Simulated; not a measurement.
**Nudged elastic band run: CH7ClSn**

The input (input.yaml):

```yaml
crystal:
  periodic: [false, false, false]
  atoms:
    - { symbol: Sn, position_ang: [-0.628995, 0.179941, -1.895236] }
    - { symbol: Cl, position_ang: [1.684986, -0.323458, -1.917716] }
    - { symbol: H, position_ang: [-1.119218, 0.139884, -3.531164] }
    - { symbol: H, position_ang: [-1.3745, -1.036064, -0.958985] }
    - { symbol: H, position_ang: [-0.771075, 1.73585, -1.208856] }
    - { symbol: H, position_ang: [1.12563, -0.208668, 1.04355] }
    - { symbol: C, position_ang: [0.441465, -0.139501, 1.900217] }
    - { symbol: H, position_ang: [-0.089245, -1.092915, 2.024825] }
    - { symbol: H, position_ang: [-0.286694, 0.666508, 1.734107] }
    - { symbol: H, position_ang: [1.017445, 0.078424, 2.809359] }
basis:
  gaussian: { orbitals: def2-SVP }
hamiltonian:
  xc: r2scan
neb:
  order_check: false
  images: 3
  f_tol: 0.03
  max_iterations: 60
  climbing: true
  final_atoms:
    - { symbol: Sn, position_ang: [-0.96572913, 0.16056405, -0.60338121] }
    - { symbol: Cl, position_ang: [2.90456083, 0.24200124, -0.97982155] }
    - { symbol: H, position_ang: [-0.04988424, -0.8165914, -1.69574232] }
    - { symbol: H, position_ang: [-2.60024546, -0.3473447, -0.71595571] }
    - { symbol: H, position_ang: [-0.82359008, 1.78891802, -1.11269821] }
    - { symbol: H, position_ang: [1.89186194, -0.40931675, -1.45212965] }
    - { symbol: C, position_ang: [-0.19114964, -0.11865441, 1.38429187] }
    - { symbol: H, position_ang: [-0.38090381, -1.14830074, 1.71914026] }
    - { symbol: H, position_ang: [-0.67696228, 0.58052748, 2.07913034] }
    - { symbol: H, position_ang: [0.89184087, 0.0681982, 1.37726716] }
  initial_path:
    images:
      - { positions_ang: [[-0.628995, 0.179941, -1.895236], [1.684986, -0.323458, -1.917716], [-1.119218, 0.139884, -3.531164], [-1.3745, -1.036064, -0.958985], [-0.771075, 1.73585, -1.208856], [1.12563, -0.208668, 1.04355], [0.441465, -0.139501, 1.900217], [-0.089245, -1.092915, 2.024825], [-0.286694, 0.666508, 1.734107], [1.017445, 0.078424, 2.809359]] }
      - { positions_ang: [[-0.62790769, 0.1585951, -1.48673678], [1.93439901, -0.16914121, -1.55875688], [-0.85506419, -0.14859877, -3.11521162], [-1.68260004, -0.85315891, -0.6820824], [-0.78291854, 1.78048983, -1.12498441], [1.16529544, -0.13998242, 0.65133723], [0.34176769, -0.15167387, 1.57833542], [-0.15833756, -1.11258763, 1.70412234], [-0.36110204, 0.65581681, 1.62629518], [1.02626692, -0.01975793, 2.40778293]] }
      - { positions_ang: [[-0.62682038, 0.1372492, -1.07823756], [2.18381201, -0.01482442, -1.19979777], [-0.59091039, -0.43708153, -2.69925925], [-1.99070008, -0.67025381, -0.40517981], [-0.79476208, 1.82512965, -1.04111283], [1.20496089, -0.07129684, 0.25912447], [0.24207038, -0.16384674, 1.25645384], [-0.22743011, -1.13226027, 1.38341968], [-0.43551008, 0.64512562, 1.51848335], [1.03508884, -0.11793986, 2.00620687]] }
      - { positions_ang: [[-0.79627476, 0.14890663, -0.84080938], [2.54418642, 0.11358841, -1.08980966], [-0.32039731, -0.62683647, -2.19750078], [-2.29547277, -0.50879926, -0.56056776], [-0.80917608, 1.80702384, -1.07690552], [1.54841141, -0.24030679, -0.59650259], [0.02546037, -0.14125057, 1.32037286], [-0.30416696, -1.14028051, 1.55127997], [-0.55623618, 0.61282655, 1.79880685], [0.96346486, -0.02487083, 1.69173702]] }
      - { positions_ang: [[-0.96572913, 0.16056405, -0.60338121], [2.90456083, 0.24200124, -0.97982155], [-0.04988424, -0.8165914, -1.69574232], [-2.60024546, -0.3473447, -0.71595571], [-0.82359008, 1.78891802, -1.11269821], [1.89186194, -0.40931675, -1.45212965], [-0.19114964, -0.11865441, 1.38429187], [-0.38090381, -1.14830074, 1.71914026], [-0.67696228, 0.58052748, 2.07913034], [0.89184087, 0.0681982, 1.37726716]] }
```

Run as:

```bash
$ dft run input.yaml --threads 2 --pin off --max-ram 3072MiB --backend cpu --events-out ev --progress --plain --runs-dir out
```

Output, in part (warnings, iteration lines, the closing report on the highest movable image, with atoms numbered from 0):

```
NEB end point (image 0): max|allowed force component| = 4.805e-3 eV/Å (the criterion of neb.relax_end_points is 1.000e-2)
NEB end point (image 4): max|allowed force component| = 1.309e-2 eV/Å (the criterion of neb.relax_end_points is 1.000e-2)
NEB iter   1: max|band force component| = 5.302e0 eV/Å  barrier→ = 2.4770 eV  barrier← = 1.2710 eV  Δτ_max = 0.2000 Å  (129 SCF iters)
NEB iter   2: max|band force component| = 1.878e0 eV/Å  barrier→ = 2.4090 eV  barrier← = 1.2031 eV  Δτ_max = 0.1990 Å  (94 SCF iters)
NEB iter   3: max|band force component| = 6.283e-1 eV/Å  barrier→ = 2.2476 eV  barrier← = 1.0417 eV  Δτ_max = 0.2000 Å  (83 SCF iters)
NEB iter   4: max|band force component| = 1.368e0 eV/Å  barrier→ = 2.0317 eV  barrier← = 0.8257 eV  Δτ_max = 0.1000 Å  (88 SCF iters)
NEB iter   5: max|band force component| = 1.252e0 eV/Å  barrier→ = 1.8209 eV  barrier← = 0.6150 eV  Δτ_max = 0.0991 Å  (85 SCF iters)
NEB iter   6: max|band force component| = 8.148e-1 eV/Å  barrier→ = 1.7200 eV  barrier← = 0.5141 eV  CI = image 2  Δτ_max = 0.1987 Å  (83 SCF iters)
NEB iter   7: max|band force component| = 8.317e-1 eV/Å  barrier→ = 1.7375 eV  barrier← = 0.5315 eV  CI = image 2  Δτ_max = 0.2000 Å  (85 SCF iters)
NEB iter   8: max|band force component| = 1.200e0 eV/Å  barrier→ = 1.7401 eV  barrier← = 0.5341 eV  CI = image 2  Δτ_max = 0.1954 Å  (83 SCF iters)
NEB iter   9: max|band force component| = 1.662e0 eV/Å  barrier→ = 1.7712 eV  barrier← = 0.5652 eV  CI = image 2  Δτ_max = 0.2000 Å  (83 SCF iters)
NEB iter  10: max|band force component| = 2.055e0 eV/Å  barrier→ = 1.8599 eV  barrier← = 0.6539 eV  CI = image 2  Δτ_max = 0.1994 Å  (82 SCF iters)
NEB iter  11: max|band force component| = 2.126e0 eV/Å  barrier→ = 2.2714 eV  barrier← = 1.0654 eV  CI = image 2  Δτ_max = 0.2000 Å  (85 SCF iters)
NEB iter  12: max|band force component| = 1.406e0 eV/Å  barrier→ = 2.5274 eV  barrier← = 1.3214 eV  CI = image 2  Δτ_max = 0.1962 Å  (85 SCF iters)
NEB iter  13: max|band force component| = 8.847e-1 eV/Å  barrier→ = 2.5327 eV  barrier← = 1.3267 eV  CI = image 2  Δτ_max = 0.2000 Å  (82 SCF iters)
NEB iter  14: max|band force component| = 6.167e-1 eV/Å  barrier→ = 2.4688 eV  barrier← = 1.2628 eV  CI = image 2  Δτ_max = 0.2000 Å  (85 SCF iters)
NEB iter  15: max|band force component| = 2.298e-1 eV/Å  barrier→ = 2.4076 eV  barrier← = 1.2017 eV  CI = image 2  Δτ_max = 0.1611 Å  (81 SCF iters)
NEB iter  16: max|band force component| = 1.368e-1 eV/Å  barrier→ = 2.3864 eV  barrier← = 1.1804 eV  CI = image 2  Δτ_max = 0.1868 Å  (83 SCF iters)
NEB iter  17: max|band force component| = 1.043e-1 eV/Å  barrier→ = 2.3753 eV  barrier← = 1.1693 eV  CI = image 2  Δτ_max = 0.1976 Å  (86 SCF iters)
NEB iter  18: max|band force component| = 6.164e-2 eV/Å  barrier→ = 2.3674 eV  barrier← = 1.1614 eV  CI = image 2  Δτ_max = 0.1961 Å  (83 SCF iters)
NEB iter  19: max|band force component| = 2.264e-1 eV/Å  barrier→ = 2.3709 eV  barrier← = 1.1649 eV  CI = image 2  Δτ_max = 0.0995 Å  (85 SCF iters)
NEB iter  20: max|band force component| = 1.467e-1 eV/Å  barrier→ = 2.3680 eV  barrier← = 1.1621 eV  CI = image 2  Δτ_max = 0.0416 Å  (85 SCF iters)
NEB iter  21: max|band force component| = 5.169e-2 eV/Å  barrier→ = 2.3644 eV  barrier← = 1.1584 eV  CI = image 2  Δτ_max = 0.0385 Å  (87 SCF iters)
NEB iter  22: max|band force component| = 3.957e-2 eV/Å  barrier→ = 2.3636 eV  barrier← = 1.1576 eV  CI = image 2  Δτ_max = 0.0182 Å  (85 SCF iters)
NEB iter  23: max|band force component| = 2.874e-2 eV/Å  barrier→ = 2.3632 eV  barrier← = 1.1572 eV  CI = image 2  Δτ_max = 0.0000 Å  (168 SCF iters)
Total energy: -19499.17015899 eV, -716.5812863307 hartree
Atom 0 at    -0.692865     0.212088    -1.012502 Å, force    -0.010044    -0.000717    -0.003668 eV/Å
Atom 1 at     2.159330     0.501881    -1.004206 Å, force     0.003603    -0.000108     0.002544 eV/Å
Atom 2 at    -0.372427    -0.983683    -2.176473 Å, force    -0.000109     0.002084    -0.000492 eV/Å
Atom 3 at    -2.234705    -0.147381    -0.299056 Å, force    -0.002817    -0.001651    -0.001906 eV/Å
Atom 4 at    -0.670132     1.868976    -1.388676 Å, force    -0.000605    -0.001544     0.000884 eV/Å
Atom 5 at     1.083563     0.067960     0.185289 Å, force     0.017246     0.022206    -0.001784 eV/Å
Atom 6 at     0.211145    -0.295768     1.139727 Å, force    -0.004086    -0.025594     0.006227 eV/Å
Atom 7 at    -0.189435    -1.319352     1.177126 Å, force    -0.004819     0.000935     0.013564 eV/Å
Atom 8 at    -0.453209     0.403486     1.668331 Å, force     0.003714     0.011060    -0.008114 eV/Å
Atom 9 at     1.158534    -0.308206     1.710541 Å, force    -0.002083    -0.006673    -0.007254 eV/Å
Dipole moment:    -0.700954    -0.161943     0.334568 e Å
```

It converged. Neighbouring images differ by up to 2.3 eV, so the band resolves the path poorly. Another band between the same ends (7 images) ends at a top of the same energy, where a vibrational analysis finds 1 clearly imaginary mode. So few images can step over the top or miss a turn of the path. The orbitals stay closed-shell, which can raise the energy where a bond breaks towards radicals; this wasn't checked here.

Final band (atoms are numbered from 1 in the order of the input):

```
image  path coordinate (Å)  energy (eV)  Sn1–Cl2 (Å)  H6–C7 (Å)  Sn1–C7 (Å)
    0                 0.00         0.00         2.37       1.10        3.96
    1                 2.36         0.10         2.38       1.10        3.77
    2                 4.72         2.36         2.87       1.34        2.39
    3                 6.20         1.31         3.67       2.45        2.17
    4                 7.68         1.21         3.89       3.53        2.15
```

Time of the run: 6 min on 2 threads of Arm Neoverse N1, with other jobs on the host, peak memory 0.16 GiB.
